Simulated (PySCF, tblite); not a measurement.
Isomers of C7H13OPSi, one GFN2-xTB conformer each. Single-point energies are computed at PBE0/pcSseg-1 (PySCF, gas phase, no added dispersion term), electronic only.

**Question.** Rank them by PBE0/pcSseg-1 energy, lowest first (kJ/mol).
A. `[O:1]=[P@@:2]1([CH:3]2[CH2:4][CH2:5]2)[CH:6]=[C:7]([SiH3:8])[CH2:9][CH2:10]1` with O1–P2–C3–C4 31°, P2–C3–C4–C5 -106°, O1–P2–C6–C7 133°, C6–C7–C9–C10 -17°, C7–C9–C10–P2 23°
B. `[CH3:1][O:2]/[C:3]([SiH3:4])=[P:5]/[C:6]1=[CH:7][CH2:8][CH2:9][CH2:10]1` with C1–O2–C3–Si4 -179°, C3–P5–C6–C7 -58°, C6–C7–C8–C9 -11°, C7–C8–C9–C10 18°, C8–C9–C10–C6 -20°, P5–C6–C10–C9 -173°
C. `[CH2:1]=[CH:2][O:3]/[CH:4]=[CH:5]\[C:6](=[CH2:7])[Si@H:8]([CH3:9])[PH2:10]` with C1–C2–O3–C4 -176°, C2–O3–C4–C5 176°, C4–C5–C6–C7 -178°, C5–C6–Si8–C9 -178°, C6–Si8–P10–H -26° and -119°

**Answer.** A (0.0), B (118.5), C (122.0).

As drawn, the lowest has a three-membered ring and a P=O bond, which the highest lacks. Neighbours about 10 kJ/mol apart or less (CO/C([SiH3])=P/C1=CCCC1 and C=CO/C=C\C(=C)[Si@H](C)P) can change places with a better method, another conformer or zero-point energy. GFN2-xTB itself gives, in the same order: 0.0, 164.0, 281.0. Both levels put the same isomer lowest; measured from each level's own lowest isomer, the values differ by up to 159.0 kJ/mol (C=CO/C=C\C(=C)[Si@H](C)P: 281.0 against 122.0).

**Question.** Which frontier levels, dipoles and rotational constants go with these structures?

**Answer.** 
| SMILES | HOMO (eV, PBE0/pcSseg-1) | LUMO (eV) | dipole (D) | A, B, C (MHz) |
| --- | --- | --- | --- | --- |
| O=[P@@]1(C2CC2)C=C([SiH3])CC1 | -7.44 | -0.91 | 4.05 | 2048, 542.3, 520.3 |
| CO/C([SiH3])=P/C1=CCCC1 | -6.22 | -1.20 | 0.41 | 1789, 597.2, 491.8 |
| C=CO/C=C\C(=C)[Si@H](C)P | -6.23 | -0.91 | 2.74 | 1197, 738.9, 551.7 |

**Question.** What happens when harmonic zero-point energies from GFN2-xTB frequencies are added?

**Answer.** 
| SMILES | ZPE (kJ/mol) | electronic (kJ/mol) | with ZPE (kJ/mol) |
| --- | --- | --- | --- |
| O=[P@@]1(C2CC2)C=C([SiH3])CC1 | 463.7 | 0.0 | 0.0 |
| CO/C([SiH3])=P/C1=CCCC1 | 465.0 | 118.5 | 119.8 |
| C=CO/C=C\C(=C)[Si@H](C)P | 454.3 | 122.0 | 112.7 |

The zero-point energies span 10.7 kJ/mol. The lowest isomer stays, but the order above it changes.

Wall time of the runs with 23 atoms in the input, where recorded: PBE0/pcSseg-1 NMR shielding in PySCF (3 runs), 63 s to 3 min each. They ran on one thread of Arm Neoverse N1 or Arm Neoverse V1 (where recorded). Some hosts were shared with other jobs.
